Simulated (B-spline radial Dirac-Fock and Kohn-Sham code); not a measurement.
Z = 114 (flerovium), transition energy 2000 keV. Method: a Dirac-Hartree-Slater potential of the neutral atom with a Latter tail (no hole, which puts coefficients of high multipoles low close above an edge), finite nucleus with surface currents. Computed with a radial B-spline solver. Subshells that would emit electrons below 1 keV are left out, and so is internal pair formation.

**Question.** A pure transition shows α(K) = 0.00236, L1/L2 = 5.36 and L1/L3 = 36.4. What is its multipolarity?
A. E1
B. M4
C. E4
D. M3
E. M1
F. M2
G. E2
H. E3

**Answer.** A. For comparison, α(K), L1/L2, L1/L3 are E2 0.00831, 2.31, 62.1; E3 0.0171, 1.56, 64.5; E4 0.0277, 1.23, 54.1; M1 0.0272, 4.10, 530; M2 0.0616, 3.93, 265; M3 0.0837, 3.28, 76.6; M4 0.108, 2.78, 32.1.
